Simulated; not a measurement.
Reactions of `C[O][GeH]([F])[Cl]`.

Gas-phase electronic energies from the program, PBE0-D4/def2-TZVP geometries. CCSD(T)/CBS adds triple-zeta CCSD(T) − MP2 to the extrapolated MP2 energy (def2 sets, frozen cores). This one scheme is used for every species. Functionals use def2-TZVPP. For Ge, Se outer-core shells are correlated without core-valence functions, which leaves a few kJ/mol of doubt a bond. Scalar relativity is left out up to krypton. Each species was taken in one conformer, which may not be the lowest.

| reaction | ωB97M-V (kcal/mol) | MP2/CBS(def2) (kcal/mol) | PBE0-D4 (kcal/mol) |
| --- | --- | --- | --- |
| `C[O][GeH]([F])[Cl]` + CH₃SH → `C[O][GeH]([Cl])[S]C` + H–F | 2.6 | -1.5 | 0.0 |
| `C[O][GeH]([F])[Cl]` + `CO[SiH3]` → `C[O][GeH]([Cl])[O][SiH3]` + `CF` | 0.8 | 0.4 | 0.8 |
| `C[O][GeH]([F])[Cl]` + `O[SiH3]` → `C[O][GeH]([Cl])[O][SiH3]` + H–F | 1.9 | -0.9 | 1.2 |
| `C[O][GeH]([F])[Cl]` → `[F][GeH2][Cl]` + `C=O` | 35.0 | 37.9 | 36.8 |
| `C[O][GeH]([F])[Cl]` + `CNBCl` → `C[NH][GeH]([F])[Cl]` + `COBCl` | 4.1 | 4.1 | 4.3 |
| `C[O][GeH]([F])[Cl]` + `NC(S)C=O` → `C[O][GeH]([NH2])[Cl]` + `O=CC(F)S` | 16.5 | 18.4 | 16.8 |
| `C[O][GeH]([F])[Cl]` + H₂Se → `C[O][GeH]([Cl])[SeH]` + H–F | 0.9 | -3.3 | -1.9 |
| `C[O][GeH]([F])[Cl]` + `OB[SiH]1C[SiH2]1` → `C[O][GeH]([OH])[F]` + `ClB[SiH]1C[SiH2]1` | 15.4 | 13.4 | 15.3 |
| `C[O][GeH]([F])[Cl]` + H–F → `C[O][GeH]([F])[F]` + HCl | -0.7 | 1.5 | 1.2 |
| `C[O][GeH]([F])[Cl]` + `CSB[SiH3]` → `C[O][GeH]([Cl])[S]C` + `FB[SiH3]` | -3.0 | -2.6 | -2.4 |

Task: Give the CCSD(T)/CBS values in the same order. (Best estimate.)

Result: the program gave: 0.4, 0.1, -0.4, 35.6, 4.0, 17.1, -1.3, 14.1, 0.4, -2.6 kcal/mol.

Largest T1 diagnostic: 0.015, for `C=O`.

Wall-clock times of runs on species here (2 to 13 atoms): PBE0-D4/def2-TZVPP single point (25 runs), 0.15 to 8.5 s each on 2 to 4 threads, plus one NVIDIA H100 GPU for 2 of the runs; PBE0-D4/def2-TZVP vibrational analysis (17 runs), 1.2 s to 3.4 min each on 2 to 4 threads, plus one NVIDIA H100 GPU for one of the runs. They ran on various AMD EPYC, Arm Neoverse and Intel Xeon processors (where recorded). Some hosts and some GPUs were shared, and the program was a development build.
